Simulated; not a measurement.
`CO[SiH](Br)OC` + `OC1(F)C=C1` → `COC1(F)C=C1` + `CO[SiH](O)Br`  (substitution at a C–O bond)

Isolated molecules relaxed with PBE0-D4/def2-TZVP; ΔE leaves out vibrations. CCSD(T)/CBS adds triple-zeta CCSD(T) − MP2 to the extrapolated MP2 energy (def2 sets, frozen cores). Functionals use def2-TZVPP. B3LYP here is the variant with VWN-RPA as its local correlation; programs differ in this. For Br outer-core shells are correlated without core-valence functions, which leaves a few kJ/mol of doubt a bond. Scalar relativity is left out up to krypton. Each species was taken in one conformer, which may not be the lowest.

```json
{"level": "PBE-D4", "ΔE (kJ/mol)": "-14.2"}
{"level": "r2SCAN-D4", "ΔE (kJ/mol)": "-15.2"}
{"level": "B3LYP-D4", "ΔE (kJ/mol)": "-13.3"}
{"level": "HF/def2-TZVPP", "ΔE (kJ/mol)": "-12.7"}
{"level": "MP2/def2-TZVPP", "ΔE (kJ/mol)": "-16.9"}
{"level": "CCSD(T)/def2-TZVPP", "ΔE (kJ/mol)": "-16.1"}
{"level": "SCS-MP2/def2-QZVPP", "ΔE (kJ/mol)": "-15.2"}
{"level": "CCSD/CBS(def2)", "ΔE (kJ/mol)": "-14.5"}
```

What does CCSD(T)/CBS give? (Best estimate.)

Computed: -15.3 kJ/mol. The listed levels differ from it by 1.1, 0.1, 2.0, 2.6, -1.6, -0.8, 0.1, 0.8 kJ/mol.

Largest T1 diagnostic among the species: 0.011.

In def2-TZVPP, CCSD(T) changes the Hartree–Fock value by −3.4 kJ/mol (the triples alone add −0.8 kJ/mol) and MP2 changes it by −4.2 kJ/mol.

CCSD(T)/CBS has its own doubt, a few kJ/mol and more with outer-core shells, so smaller differences from it don't rank the levels.

Wall times of runs on species here (8 to 13 atoms): PBE-D4/def2-TZVPP single point (4 runs), 2.1 to 4.7 s each on 2 to 4 threads, plus one NVIDIA H100 GPU for one of the runs; PBE0-D4/def2-TZVP vibrational analysis, 89 s on 2 threads. They ran on AMD EPYC 7R13 or Arm Neoverse V2. The hosts and some GPUs were shared, so the times are rough. The program was a development build.
